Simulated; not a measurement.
Species: Np IV. Configuration: [Xe] 4f14 5d10 5f4 6s1.75 6p6 6d0.25 (fractional occupations, a model configuration). Calculated with a radial shooting solver on a logarithmic mesh with Libxc functionals: scalar-relativistic Kohn-Sham, exchange-only PBE, spin-polarised, spherical densities, finite nucleus; open shells are filled with parallel spins first (spin-orbit coupling, left out, can overturn this in heavy ions); Fermi nuclear charge, rms radius 5.7436 fm.

Unscreened Slater integrals over Kohn-Sham orbitals (eV). They are taken over the spin-up orbitals. Empty in this configuration: 7s.

\begin{tabular}{lr}
integral & value \\ \hline
F0(6d,6d) & 9.7566 \\
F2(6d,6d) & 5.2570 \\
F4(6d,6d) & 3.5343 \\
F0(6d,5f) & 11.782 \\
F2(6d,5f) & 4.2198 \\
F4(6d,5f) & 2.3284 \\
G1(6d,5f) & 2.5943 \\
G3(6d,5f) & 1.9508 \\
G5(6d,5f) & 1.4727 \\
F0(6d,6p) & 11.230 \\
F2(6d,6p) & 5.4203 \\
G1(6d,6p) & 5.8821 \\
G3(6d,6p) & 3.7146 \\
F0(6d,6s) & 11.718 \\
G2(6d,6s) & 2.9115 \\
F0(6d,7s) & 8.3090 \\
G2(6d,7s) & 3.0139 \\
F0(5f,5f) & 18.564 \\
F2(5f,5f) & 9.1959 \\
F4(5f,5f) & 5.9719 \\
F6(5f,5f) & 4.3698 \\
F0(5f,6p) & 15.565 \\
F2(5f,6p) & 7.1835 \\
G2(5f,6p) & 5.0519 \\
G4(5f,6p) & 3.6965 \\
F0(5f,6s) & 17.647 \\
G3(5f,6s) & 5.8578 \\
F0(5f,7s) & 9.3356 \\
G3(5f,7s) & 0.71993 \\
F0(6p,6p) & 14.097 \\
F2(6p,6p) & 7.7339 \\
F0(6p,6s) & 15.332 \\
G1(6p,6s) & 9.5965 \\
F0(6p,7s) & 9.0156 \\
G1(6p,7s) & 1.0152 \\
F0(6s,6s) & 17.144 \\
F0(6s,7s) & 9.2647 \\
G0(6s,7s) & 0.45506 \\
F0(7s,7s) & 7.5329 \\
\end{tabular}

Derived for the open shells (J is the average intra-shell exchange parameter used in DFT+U). 5f: F4/F2 = 0.649, F6/F2 = 0.475, J = (286 F2 + 195 F4 + 250 F6)/6435 = 0.7594 eV. 6d: Racah B = F2/49 - 5 F4/441 = 0.06721 eV, C = 35 F4/441 = 0.2805 eV, C/B = 4.17, F4/F2 = 0.672, J = (F2 + F4)/14 = 0.6280 eV.

The calculation behind this took 0.34 s of wall time on one thread (processor not recorded).
